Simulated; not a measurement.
Q: Species: No3+. Configuration: [Rn] 5f13. All-electron calculation, Dirac Kohn-Sham, PBE, spin-unpolarised, spherical densities, point nucleus; open shells fill j = l - 1/2 first. Program: a radial shooting solver on a logarithmic mesh with Libxc functionals. Some entries of the table are withheld. Estimate them.

orbital  occ.  eigenvalue (hartree)  <r> (bohr)  <1/r> (bohr^-1)
1s1/2       2             -5513.523     0.01157            151.4
2s1/2       2             -1073.361     0.04770            39.23
2p1/2       2             -1037.487     0.03802            38.99
2p3/2       4             -798.6232     0.04974            25.71
3s1/2       2             -280.1886      0.1251            14.02
3p1/2       2             -264.0581      0.1168            13.87
3p3/2       4             -207.5350      0.1377            10.34
3d3/2       4             -183.4270      0.1180            10.24
3d5/2       6             -172.7716      0.1240            9.621
4s1/2       2             -76.20817      0.2695            5.998
4p1/2       2                   (1)      0.2665            5.870
4p3/2       4                   (2)      0.3060            4.662
4d3/2       4             -41.90476         (3)              (4)
4d5/2       6             -39.19726         (5)              (6)
4f5/2       6             -24.20871      0.2921            4.038
4f7/2       8             -23.44771      0.2974            3.956
5s1/2       2             -18.47918      0.5453            2.729
5p1/2       2             -15.38493      0.5609            2.609
5p3/2       4             -11.30707      0.6435            2.144
5d3/2       4              -6.87457      0.6998            1.926
5d5/2       6              -6.27680      0.7276            1.836
6s1/2       2              -3.44745       1.194            1.137
6p1/2       2              -2.51014       1.320            1.013
6p3/2       4              -1.85958       1.579           0.8160
5f5/2       6              -1.38293      0.9942            1.336
5f7/2       7              -1.29248       1.026            1.295
7s1/2       0              -0.92586       2.854           0.4444
6d3/2       0              -0.89354       2.217           0.5677
6d5/2       0              -0.84936       2.324           0.5385
7p1/2       0              -0.71798       3.287           0.3843
7p3/2       0              -0.61543       3.744           0.3372

A: 
(1) 4p1/2 eigenvalue (hartree): -68.76087
(2) 4p3/2 eigenvalue (hartree): -53.27958
(3) 4d3/2 <r> (bohr): 0.2991
(4) 4d3/2 <1/r> (bohr^-1): 4.491
(5) 4d5/2 <r> (bohr): 0.3103
(6) 4d5/2 <1/r> (bohr^-1): 4.271

The calculation behind this took 0.27 s (wall time) on one thread (processor not recorded).
